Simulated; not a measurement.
Values are calculated unless marked as measured or tabulated.
I3+, 50 electrons, occupied as [Kr] 4d10 5s2 5p2. Code: a radial shooting solver on a logarithmic mesh with Libxc functionals. Model: Dirac Kohn-Sham, LDA (Slater exchange, Perdew-Zunger correlation), spin-unpolarised, spherical densities, finite nucleus; open shells fill j = l - 1/2 first; Fermi nuclear charge, rms radius 4.75 fm.

Unscreened Slater integrals over Kohn-Sham orbitals (cm^-1). Large and small components are both included. Empty in this configuration: 5p3/2.

| integral | value |
|---|---|
| F0(5p1/2,5p1/2) | 95727 |
| F0(5p1/2,5s1/2) | 101150 |
| G1(5p1/2,5s1/2) | 68952 |
| F0(5p1/2,4d5/2) | 118430 |
| G3(5p1/2,4d5/2) | 10965 |
| F0(5p1/2,4d3/2) | 118620 |
| G1(5p1/2,4d3/2) | 11539 |
| F0(5p1/2,5p3/2) | 94096 |
| G2(5p1/2,5p3/2) | 50979 |
| F0(5s1/2,5s1/2) | 107940 |
| F0(5s1/2,4d5/2) | 131120 |
| G2(5s1/2,4d5/2) | 16927 |
| F0(5s1/2,4d3/2) | 131370 |
| G2(5s1/2,4d3/2) | 16385 |
| F0(5s1/2,5p3/2) | 99134 |
| G1(5s1/2,5p3/2) | 65802 |
| F0(4d5/2,4d5/2) | 214910 |
| F2(4d5/2,4d5/2) | 108650 |
| F4(4d5/2,4d5/2) | 72072 |
| F0(4d5/2,4d3/2) | 216220 |
| F2(4d5/2,4d3/2) | 109280 |
| G2(4d5/2,4d3/2) | 109170 |
| G4(4d5/2,4d3/2) | 72424 |
| F0(4d5/2,5p3/2) | 114980 |
| F2(4d5/2,5p3/2) | 33195 |
| G1(4d5/2,5p3/2) | 10479 |
| G3(4d5/2,5p3/2) | 9843.9 |
| F0(4d3/2,4d3/2) | 217560 |
| F2(4d3/2,4d3/2) | 109940 |
| F0(4d3/2,5p3/2) | 115150 |
| F2(4d3/2,5p3/2) | 32813 |
| G1(4d3/2,5p3/2) | 10150 |
| G3(4d3/2,5p3/2) | 9596.7 |
| F0(5p3/2,5p3/2) | 92576 |
| F2(5p3/2,5p3/2) | 50386 |

Run time: the run behind this took 0.13 s of wall time on one thread (processor not recorded).
